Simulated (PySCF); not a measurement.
1-fluoro-1-methoxyethene (C3H5FO), SMILES C=C(F)OC. Atoms are numbered in the order given.

```xyz
10

C     -0.5295    -1.8042     0.0000
C     -0.0399    -0.5611     0.0000
F      1.2806    -0.3261     0.0000
O     -0.7728     0.5548     0.0000
C     -0.1039     1.8101     0.0000
H     -1.6078    -1.9552     0.0000
H      0.1556    -2.6500     0.0000
H     -0.8971     2.5671     0.0000
H      0.5233     1.9333     0.8972
H      0.5233     1.9333    -0.8972
```
Charge 0, spin multiplicity 1.

Geometry: r2SCAN-D4/def2-SVP. A frequency run showed that this geometry is not a minimum. The values are those of a single conformer.

All values below come from ωB97X/def2-TZVP (PySCF).

Atomic charges (e):

```
atom  meta-Löwdin  Löwdin    IAO  Mulliken
----  -----------  ------  -----  --------
C1          -0.41   -0.26  -0.47     -0.41
C2           0.49   -0.45   0.50      0.40
F3          -0.27    0.19  -0.28     -0.20
O4          -0.33    0.24  -0.34     -0.28
C5          -0.11   -0.32  -0.20     -0.19
H6           0.14    0.13   0.17      0.14
H7           0.14    0.13   0.17      0.15
H8           0.13    0.12   0.16      0.14
H9           0.12    0.11   0.14      0.13
H10          0.12    0.11   0.14      0.13
```

Computed Mayer and Wiberg (Löwdin basis) orders of the bonds:
| bond | Mayer | Wiberg |
|---|---|---|
| C1–C2 | 1.80 | 2.10 |
| C2–F3 | 1.02 | 1.70 |
| C2–O4 | 1.15 | 1.66 |
| O4–C5 | 0.90 | 1.42 |
| C1–H6 | 0.96 | 0.88 |
| C1–H7 | 0.97 | 0.89 |
| C5–H8 | 0.97 | 0.94 |
| C5–H9 | 0.98 | 0.94 |
| C5–H10 | 0.98 | 0.94 |
